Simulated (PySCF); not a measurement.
PySCF was given this input:
```python
from pyscf import gto, scf, dft

mol = gto.M(
    atom='''
C    -2.41282299   -0.33439221   -0.19734937
C    -1.09297230   -1.03502268   -0.42130964
I     0.58937418    0.22523880    0.10213485
H    -2.53635536   -0.05580000    0.84720779
H    -3.22617604   -1.00502504   -0.47345954
H    -2.48722794    0.56497300   -0.80528000
H    -1.00085071   -1.92477394    0.19601841
H    -0.95144947   -1.30054098   -1.46567976
''',
    basis='3-21g',
    verbose=4,
)

mf = dft.RKS(mol)
mf.xc = 'm062x'
mf.kernel()
```

What does this run give for the nuclear repulsion energy, dipole moment, total energy, HOMO-LUMO gap?


The nuclear repulsion energy is 214.7559 Eh and the dipole moment comes out as 2.17 D. The total energy is -13938.230253 Ry and the HOMO-LUMO gap is 8.64 eV.
